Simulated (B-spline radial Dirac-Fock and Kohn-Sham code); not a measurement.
# Core and valence levels of Th⁸⁶⁺

System: thorium as Th⁸⁶⁺, [He] 2s2; nuclear rms radius 5.7848 fm (A = 232).

Input of the calculation (task.json; shells as n, l, electrons):

```json
{"items": [{
  "Z": 90,
  "q": 86,
  "cfg": [[1, 0, 2], [2, 0, 2]],
  "A": 232,
  "rrms": 5.7848,
  "do": ["binding"]
}]}
```

Command: `python xray_run.py task.json out`

These are calculated numbers from a radial B-spline solver; the model is Dirac-Fock energy differences between relaxed states, corrected for Breit and QED terms. No correlation. Energies are counted from the vacuum level.

All terms are in eV, carry their sign (relaxation lowers the binding energy) and add up to the binding energy; ⟨r⟩ is the mean radius of the orbital in the initial state.

| subshell | −ε (Koopmans) | relaxation | Breit | self-energy | vacuum polarisation | binding energy | ⟨r⟩ (bohr) |
| --- | --- | --- | --- | --- | --- | --- | --- |
| K (1s) | 122432.3 | -7.06 | -336.09 | -316.70 | 76.43 | 121848.9 | 0.014 |
| L1 (2s) | 30758.0 | -0.43 | -39.16 | -55.49 | 12.76 | 30675.7 | 0.056 |

For the deepest level, K (1s), the Breit terms make up -0.276 % of the binding energy, QED -0.197 % and orbital relaxation -0.006 %.

Going to the tabulated ground configuration of the next ion removes an electron from L1 (2s), computed at 30675.7 eV. NIST lists 30680 ± 240 eV as the ionisation energy of this species (theoretical), +4.27 eV from the computed value, within the stated uncertainty.
